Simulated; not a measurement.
Worked example: the step energy

An elementary step of C$_{3}$H$_{7}$B, closed shell (CH₅B ([BH2][CH3]) + C₂H₂ (C#C) → C₃H₇B ([BH2][CH][CH][CH3]); B–C broken or loosened, B–C, C–C formed or tightened). “Start” and “end” are the PBE0-D4/def2-TZVP structures reached by relaxing down either side of its saddle point, with the molecules still in contact.

Program: an electronic-structure code. Basis: def2-TZVPP and def2-QZVPP. Cores are frozen in the correlated methods.

Energies in eV:

| quantity | end | start |
| --- | --- | --- |
| Hartree–Fock, triple zeta (X = 3) | -3874.39849 | -3872.28931 |
| Hartree–Fock, quadruple zeta (X = 4) | -3874.58152 | -3872.47656 |
| MP2 correlation, X = 3 | -16.34190 | -16.76220 |
| MP2 correlation, X = 4 | -17.36815 | -17.79193 |
| CCSD(T) correlation, X = 3 | -18.27789 | -18.61582 |

Work out the step energy at the basis limit: extrapolate Hartree–Fock as E(X) = E∞ + A exp(−7.88 √X) and the MP2 correlation as E(X) = E∞ + B X^−2.97 (the exponents that Neese and Valeev fitted for def2-TZVPP and QZVPP), then add CCSD(T) − MP2 in triple zeta.

Each step is linear, so take the differences first (end − start): Hartree–Fock -2.10918 (X = 3) and -2.10496 (X = 4); MP2 correlation 0.42030 and 0.42378; CCSD(T) correlation 0.33793.
Two points give E∞ = E(4) + w [E(4) − E(3)], with w = 1/(exp(7.88 (2 − √3)) − 1) = 0.1377 for Hartree–Fock and w = 1/((4/3)^2.97 − 1) = 0.7407 for the correlation.
Hartree–Fock: -2.10496 + 0.1377 × 0.00422 = -2.1044 eV.
MP2 correlation: 0.42378 + 0.7407 × 0.00348 = 0.4264 eV.
CCSD(T) − MP2: 0.33793 − 0.42030 = -0.0824 eV.
Sum: -2.1044 + 0.4264 + (-0.0824) = -1.7604 eV, or -40.60 kcal/mol. Plain CCSD(T) in triple zeta gives -1.7712 eV, so the larger basis shifts the result by 0.0108 eV.

No T1 diagnostic of these runs exceeds 0.015.

Labels in which every atom is bracketed show which atoms are joined, not bond orders.

For scale, one of the runs: CCSD(T)/def2-TZVPP, 222 basis functions, launched by `dft run in.yaml --threads 4 --pin off --events-out ev --progress --plain --max-ram 9574MiB`. Hardware: 4 CPU threads of an AMD EPYC 7R43, shared host. Wall time 59 s; peak host memory 3.7 GiB.
